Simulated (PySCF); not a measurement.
C$_{3}$H$_{9}$Bi (SMILES [CH3][Bi]([CH3])[CH3]), singlet, geometry from GFN2-xTB (such geometries of metal compounds can be far from the true shape) (core potentials on Bi); HF/def2-SV(P) run with PySCF.

Starting point, a job that works:

Here is a job for PySCF.
```python
from pyscf import gto, scf

mol = gto.Mole()
mol.atom = '''
    Bi   -0.00265924   -0.00463990    0.32774277
    C    -1.05486994   -1.53919065   -0.96882360
    H    -0.64425811   -2.52383649   -0.78776141
    H    -0.90946744   -1.27908881   -2.00731595
    H    -2.11451925   -1.54953889   -0.74958142
    C    -0.80582360    1.70974853   -0.92080720
    H    -0.65333574    1.48323884   -1.96613109
    H    -0.28504596    2.62610321   -0.67562231
    H    -1.86385686    1.84117722   -0.73586087
    C     1.88353121   -0.13071016   -0.92504196
    H     1.61103079   -0.12000137   -1.97045578
    H     2.41685485   -1.04639693   -0.70569174
    H     2.52628836    0.71436864   -0.71619253
'''
mol.basis = 'def2-sv(p)'
mol.ecp = {'Bi': 'def2-sv(p)'}
mol.verbose = 3
mol.build()

mf = scf.RHF(mol)
mf.kernel()
```

It converges to -332.24591 Eh.

Edit:
```diff
-    H     2.41685485   -1.04639693   -0.70569174
+Hh     2.41685485   -1.04639693   -0.70569174
```

**Question.** What does the program do after this edit?

**Answer.** The element symbol of atom 12 was typed as Hh. The run stops with an error: `RuntimeError: Unsupported atom symbol HH`.

Edit:
```diff
 '''
-mol.basis = 'def2-sv(p)'
-mol.ecp = {'Bi': 'def2-sv(p)'}
+mol.basis = '6-311g**'
 mol.build()
```

**Question.** Predict the outcome of the edited job.

**Answer.** 6-311G** has no functions for one of the elements. The run stops with an error: `pyscf.lib.exceptions.BasisNotFoundError: Basis set not found for Bi in 6-311g**`.

Edit:
```diff
 mol.ecp = {'Bi': 'def2-sv(p)'}
+mol.spin = 1
 mol.build()
```

**Question.** Predict the outcome of the edited job.

**Answer.** spin was given the multiplicity 2S+1, but PySCF reads 2S. The run stops with an error: `RuntimeError: Electron number 50 and spin 1 are not consistent`.
